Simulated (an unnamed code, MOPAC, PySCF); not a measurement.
Dimer: HI (SMILES I) (first 2 atoms) with Si2H6 (SMILES [SiH3][SiH3]); geometry from B3LYP-D3(BJ)/def2-TZVP, rigid monomers moved along the line of their centres of mass till H2···Si3 is 4.29 Å.
(charge 0, multiplicity 1):
```csv
atom,x (Å),y (Å),z (Å)
I,-0.6121,-0.3548,-0.5704
H,0.3242,-0.2524,0.7434
Si,-0.3031,0.1294,4.9693
Si,0.1913,0.3126,7.2535
H,-1.1224,-1.0760,4.7002
H,0.9557,0.0158,4.1869
H,-1.0361,1.3248,4.4897
H,-1.0614,0.4312,8.0382
H,1.0258,1.5130,7.5013
H,0.9315,-0.8871,7.7138
```

| level | interaction energy (meV) | cost |
|---|---|---|
| PM6 | -3.8 | - |
| PM7 | -13.4 | - |
| HF/STO-3G (no counterpoise) | -0.8 | - |
| HF/def2-TZVPPD | -0.3 | - |
| PBE-D4/def2-TZVPPD | -14.2 | ×1 |
| B3LYP/3-21G (no counterpoise) | -2.7 | - |
| B3LYP/LANL2DZ (no counterpoise) | 0.6 | - |
| B3LYP-D4/def2-TZVPPD | -3.5 | ×2 |
| MP2/def2-SVPD | -16.5 | - |
| MP2/def2-TZVPPD | -16.8 | ×0.8 |
| MP2/CBS(def2-SVPD, def2-TZVPPD) | -17.0 | - |
| SCS-MP2/def2-SVPD | -12.6 | - |
| CCSD/def2-SVPD | -13.6 | - |
| MP2/CBS(def2-SVPD, def2-TZVPPD) + ΔCCSD(T)/def2-SVPD | -16.3 | ×5 |

The rows run from -17.0 (MP2/CBS(def2-SVPD, def2-TZVPPD)) to 0.6 meV (B3LYP/LANL2DZ (no counterpoise)). From def2-SVPD to def2-TZVPPD MP2 changes by -0.4.

Interaction energies are E(AB) − E(A) − E(B) at the monomers' geometry in the complex; basis-set methods are counterpoise corrected. Rows marked so take none.

Frozen-core correlation. Filled d and f shells under p-block atoms count as core. CBS: X⁻³ extrapolation of the correlation energy, Hartree–Fock from the larger set. Rows in 3-21G, LANL2DZ, STO-3G carry no dispersion term and start afresh at each structure; the Pople sets are all-electron and without relativity. LANL2DZ brings its own core potentials from Na on. The state reached by PM6, PM7 isn't checked; PM7 holds dispersion and hydrogen-bond terms.

Run with the unnamed code; MOPAC for PM6, PM7 (differences of heats of formation); PySCF for 3-21G rows, LANL2DZ rows, STO-3G rows, the dispersion terms. Values without a source in brackets are computed. In def2 rows elements past Kr take small-core potentials, without spin–orbit coupling.

Costs are rough ratios of core time to PBE/def2-TZVPPD (about 8 s over the structures, on one shared machine); a dash marks a level with no comparable run of its own.
